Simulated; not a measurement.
One change: `BrC1BC1` becomes `CC1BC1`.

PBE0-D4/def2-TZVP geometries, multiplicity 1.

Scalar relativity is left out up to krypton.

| property | `BrC1BC1` |
| --- | --- |
| LUMO energy (PBE0/def2-TZVPP) / eV | -1.94 |
| LUMO energy (ωB97M-V/def2-TZVPP) / eV | 0.07 |
| HOMO energy (PBE/def2-TZVPP) / eV | -6.04 |
| HOMO energy (PBE0/def2-TZVPP) / eV | -7.26 |
| HOMO–LUMO gap (PBE/def2-TZVPP) / eV | 3.11 |
| size of the dipole moment (ωB97M-V/def2-TZVPP) / D | 1.82 |

(1) Give the same properties after the change, and the shifts. (Best estimate.)

## Answers

(1) The program gave:
```tsv
property	`CC1BC1`	shift
LUMO energy (PBE0/def2-TZVPP) / eV	-1.28	0.66
LUMO energy (ωB97M-V/def2-TZVPP) / eV	0.67	0.60
HOMO energy (PBE/def2-TZVPP) / eV	-5.86	0.18
HOMO energy (PBE0/def2-TZVPP) / eV	-7.11	0.15
HOMO–LUMO gap (PBE/def2-TZVPP) / eV	3.54	0.43
size of the dipole moment (ωB97M-V/def2-TZVPP) / D	0.28	-1.54
```

With PBE0 the HOMO rises by 0.15 eV and the LUMO rises by 0.66 eV, so the gap widens by about 0.51 eV. PBE moves the HOMO by 0.18 eV and ωB97M-V by 0.07 eV. The zero-point energy changes by 98.3 kJ/mol with +9 modes. Dipoles are sizes alone; their direction can turn.

Spin–orbit coupling is left out; it splits and shifts lone-pair levels of the heavy atoms by tenths of an eV.

Positive LUMOs are unbound, so they and the gaps depend on the basis.

Wall times of runs on species here (8 to 11 atoms): PBE0-D4/def2-TZVPP single point (2 runs), 3.2 to 5 s each; B97M-V/def2-TZVPP single point (2 runs), 11 to 18 s each; PBE0-D4/def2-TZVP relaxation (2 runs), 46 to 47 s each; PBE0-D4/def2-TZVP vibrational analysis (2 runs), 2.2 to 4 min each. They ran on 2 threads of Arm Neoverse N1 or Arm Neoverse V2. The hosts were shared, and the program was a development build.
